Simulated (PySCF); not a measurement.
A calculated (PBE0, PySCF 2.14, cc-pVDZ-X2C, scalar relativity by spin-free X2C-1e) atom or ion has these occupied shells.

| shell | electrons | orbital energy (eV) | rms radius, mean of both spins (bohr) |
| --- | --- | --- | --- |
| 1s α | 1 | -128252.0 | 0.0143 |
| 1s β | 1 | -128251.9 | 0.0143 |
| 2s α | 1 | -24431.2 | 0.0579 |
| 2s β | 1 | -24431.1 | 0.0579 |
| 2p α | 3 | -20198.6 | 0.0552 |
| 2p β | 3 | -20198.5 | 0.0552 |
| 3s α | 1 | -6292.3 | 0.148 |
| 3s β | 1 | -6291.2 | 0.148 |
| 3p α | 3 | -5119.5 | 0.154 |
| 3p β | 3 | -5118.4 | 0.154 |
| 3d α | 5 | -4080.2 | 0.142 |
| 3d β | 5 | -4079.2 | 0.142 |
| 4s α | 1 | -1669.6 | 0.318 |
| 4s β | 1 | -1669.0 | 0.318 |
| 4p α | 3 | -1282.9 | 0.343 |
| 4p β | 3 | -1282.3 | 0.343 |
| 4d α | 5 | -890.23 | 0.359 |
| 4d β | 5 | -889.57 | 0.359 |
| 4f α | 7 | -494.86 | 0.354 |
| 4f β | 7 | -493.63 | 0.354 |
| 5s α | 1 | -397.81 | 0.651 |
| 5s β | 1 | -394.36 | 0.651 |
| 5p α | 3 | -274.74 | 0.732 |
| 5p β | 3 | -270.20 | 0.732 |
| 5d α | 5 | -143.58 | 0.860 |
| 5d β | 5 | -137.42 | 0.860 |
| 6s α | 1 | -76.260 | 1.43 |
| 6s β | 1 | -71.716 | 1.43 |
| 6p α | 3 | -45.135 | 1.76 |
| 6p β | 3 | -41.703 | 1.76 |
| 5f α | 7 | -26.255 | 1.31 |
| 7s α | 1 | -17.580 | 3.68 |

(1) Name the element and its charge.

Results:

(1) Cm²⁺ (curium, charge +2), in [Rn] 5f7 7s1, high-spin 9S determinant (an excited configuration).
